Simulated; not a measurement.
Cl4+, 13 electrons, occupied as [Ne] 3s2 3p1.

Method: scalar-relativistic Kohn-Sham, LDA (Slater exchange, Perdew-Wang correlation), spin-polarised, spherical densities, finite nucleus; open shells are filled with parallel spins first; Fermi nuclear charge, rms radius 3.3654 fm; computed with a radial shooting solver on a logarithmic mesh with Libxc functionals.

Energy parts (hartree):
part                       energy
total                  -455.34429
kinetic                 457.18511
electron-nucleus      -1057.40025
Hartree                 169.83179
exchange-correlation    -24.96094

Orbitals (lengths in bohr, moments of r in powers of bohr; <r^-3> diverges for s and p1/2):
| orbital | occ. | eigenvalue (hartree) | <r^-3> | <r^4> |
|---|---|---|---|---|
| 1s up | 1 | -103.2115 | - | 0.0003231 |
| 1s down | 1 | -103.2011 | - | 0.0003230 |
| 2s up | 1 | -11.59373 | - | 0.09886 |
| 2s down | 1 | -11.58208 | - | 0.09837 |
| 2p up | 3 | -9.39865 | 103.3 | 0.08886 |
| 2p down | 3 | -9.38434 | 103.3 | 0.08830 |
| 3s up | 1 | -2.73945 | - | 6.611 |
| 3s down | 1 | -2.67786 | - | 6.741 |
| 3p up | 1 | -2.21989 | 12.87 | 9.053 |
| 3p down | 0 | -2.16056 | 12.76 | 9.352 |

The highest occupied level is 3p up at -60.406 eV. Summed over all electrons, <r^2> = 8.272 bohr^2, which gives a Langevin (diamagnetic) susceptibility term of -6.55 x 10^-6 cm^3/mol. The spin density at the nucleus is -0.1408 e/bohr^3 (1s -0.1762, 2s -0.0343, 3s 0.0697). The electron density at the nucleus is 3588 e/bohr^3 (large components only).

The calculation behind this took 0.13 s (wall time) on one thread (processor not recorded).
